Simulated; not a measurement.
Values are calculated unless marked as measured or tabulated.
Kinetic energies: the exact non-interacting value of the Kohn-Sham orbitals and orbital-free approximations, as 100 (|E| - |E exact|)/|E exact|, negative where the magnitude is too small. Species: Eu [Xe] 4f7 6s2; Ag+ [Kr] 4d10; K+ [Ar]. Level of theory: non-relativistic Kohn-Sham, exchange-only PBE, spin-polarised, spherical densities, point nucleus (a radial shooting solver on a logarithmic mesh with Libxc functionals). Every spin shell is full or empty, so the densities are truly spherical. Functionals are evaluated on that one density, not self-consistently.

| functional | Eu | Ag+ | K+ |
|---|---|---|---|
| exact (hartree) | 10422.9 | 5196.86 | 598.823 |
| Thomas-Fermi | -5.02 | -5.39 | -6.99 |
| von Weizsacker | -61.51 | -57.59 | -42.46 |
| TF + vW | +33.48 | +37.02 | +50.55 |
| TF + vW/9 | -0.74 | -0.68 | -0.60 |
| TF + vW/5 | +2.68 | +3.09 | +4.52 |
| LC94 | -0.01 | +0.07 | +0.13 |
| APBEK | +0.03 | +0.13 | +0.25 |
| revAPBEK | +0.19 | +0.31 | +0.57 |
| Perdew 92 | -0.73 | -0.67 | -0.58 |
| Thakkar | -0.73 | -0.55 | -0.15 |
| Pearson | -0.93 | -0.93 | -1.41 |
| LKT | +17.47 | +19.65 | +28.52 |
| PG1 | +13.66 | +15.46 | +22.95 |
| DePristo-Kress | -0.20 | -0.08 | +0.06 |
| Ernzerhof | -0.50 | -0.39 | -0.05 |

Run times: 3 timed runs behind this took 0.14 to 0.3 s of wall time each, on one thread (processor not recorded).
